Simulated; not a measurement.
`[OH][SnH][F]` radical. The species carries charge 0 and has multiplicity 2. Sn takes the def2 core potential.

```xyz
5

O    -1.021    0.696    0.561
Sn    0.583   -0.421    0.394
F     1.341    0.183   -1.280
H    -0.908    1.583    0.206
H     0.006   -2.042    0.119
```

Question: What are the harmonic wavenumbers in cm⁻¹ at PBE0-D4/def2-TZVP (finite differences of forces, unscaled)? (An estimate is asked.)

Answer: The calculation gave: 138, 246, 471, 496, 594, 617, 815, 1731, 3874.

Question: Is this a minimum?

Answer: Yes, all 9 modes are real.

Question: Give the ideal-gas thermochemistry at 298.15 K and 1 bar (rigid rotor, harmonic oscillator; point group C1, symmetry number 1).

Answer: Zero-point energy 53.7 kJ/mol; H(298) − E = 69.0 kJ/mol; entropy 310.3 J/(mol·K), of which translation 171.8, rotation 103.1, vibration 29.6, electronic 5.8; G(298) − E = -23.6 kJ/mol.

Question: Rotational constants (cm⁻¹)?

Answer: 0.3584, 0.1982, 0.1327.

Wall-clock times of runs on this molecule (5 atoms): PBE0-D4/def2-TZVP relaxation, 24 s; PBE0-D4/def2-TZVP vibrational analysis, 61 s. They ran on 2 threads (processor not recorded). The program was a development build.
